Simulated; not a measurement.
Db I, 105 electrons, occupied as [Rn] 5f14 6d2 7s2 6f1 (not the ground configuration).

Method: scalar-relativistic Kohn-Sham, r2SCAN, spin-unpolarised, spherical densities, finite nucleus; meta-GGA in the generalised Kohn-Sham scheme; Fermi nuclear charge, rms radius 5.96 fm (estimated from 0.836 A^(1/3) + 0.57 fm); computed with a radial shooting solver on a logarithmic mesh with Libxc functionals.

Energy parts (eV):
total: -1073567.94
kinetic: 1351364.03
electron-nucleus: -2798326.82
Hartree: 389802.27
exchange-correlation: -16407.42

Orbitals (lengths in bohr, moments of r in powers of bohr; r(max) is where P^2 peaks; r(90%) holds 90 % of the orbital's charge):
1s: occ. 2; eigenvalue (eV) -161802.5; r(max) 0.006211; r(90%) 0.0208; <r^2> 0.0001756; <r> 0.01105
2s: occ. 2; eigenvalue (eV) -31980.94; r(max) 0.03878; r(90%) 0.0730; <r^2> 0.002574; <r> 0.04633
2p: occ. 6; eigenvalue (eV) -25063.08; r(max) 0.03475; r(90%) 0.0743; <r^2> 0.002515; <r> 0.04520
3s: occ. 2; eigenvalue (eV) -8429.437; r(max) 0.1111; r(90%) 0.177; <r^2> 0.01659; <r> 0.1202
3p: occ. 6; eigenvalue (eV) -6558.807; r(max) 0.1175; r(90%) 0.192; <r^2> 0.01900; <r> 0.1278
3d: occ. 10; eigenvalue (eV) -5258.635; r(max) 0.09694; r(90%) 0.181; <r^2> 0.01608; <r> 0.1173
4s: occ. 2; eigenvalue (eV) -2326.140; r(max) 0.2463; r(90%) 0.367; <r^2> 0.07460; <r> 0.2571
4p: occ. 6; eigenvalue (eV) -1717.537; r(max) 0.2700; r(90%) 0.408; <r^2> 0.09102; <r> 0.2832
4d: occ. 10; eigenvalue (eV) -1219.612; r(max) 0.2725; r(90%) 0.431; <r^2> 0.09830; <r> 0.2925
4f: occ. 14; eigenvalue (eV) -733.4780; r(max) 0.2319; r(90%) 0.428; <r^2> 0.09110; <r> 0.2806
5s: occ. 2; eigenvalue (eV) -564.0620; r(max) 0.4975; r(90%) 0.728; <r^2> 0.2990; <r> 0.5173
5p: occ. 6; eigenvalue (eV) -367.2994; r(max) 0.5610; r(90%) 0.837; <r^2> 0.3911; <r> 0.5904
5d: occ. 10; eigenvalue (eV) -192.0660; r(max) 0.6209; r(90%) 0.977; <r^2> 0.5171; <r> 0.6751
5f: occ. 14; eigenvalue (eV) -31.2913; r(max) 0.7204; r(90%) 1.39; <r^2> 0.9588; <r> 0.8962
6s: occ. 2; eigenvalue (eV) -92.6981; r(max) 1.024; r(90%) 1.58; <r^2> 1.384; <r> 1.113
6p: occ. 6; eigenvalue (eV) -45.0694; r(max) 1.248; r(90%) 2.03; <r^2> 2.230; <r> 1.407
6d: occ. 2; eigenvalue (eV) -8.9663; r(max) 1.770; r(90%) 3.52; <r^2> 6.088; <r> 2.278
6f: occ. 1; eigenvalue (eV) -0.3829; r(max) 17.33; r(90%) 25.8; <r^2> 368.9; <r> 18.35
7s: occ. 2; eigenvalue (eV) -11.8793; r(max) 2.560; r(90%) 4.20; <r^2> 9.500; <r> 2.912

The highest occupied level is 6f at -0.383 eV. The electron density at the nucleus is 2.136e+07 e/bohr^3 (large components only). Summed over all electrons, <r^2> = 441.0 bohr^2, which gives a Langevin (diamagnetic) susceptibility term of -349 x 10^-6 cm^3/mol. The density falls to 0.001 e/bohr^3 at r = 4.52 bohr.

The calculation behind this took 0.45 s (wall time) on one thread (processor not recorded).
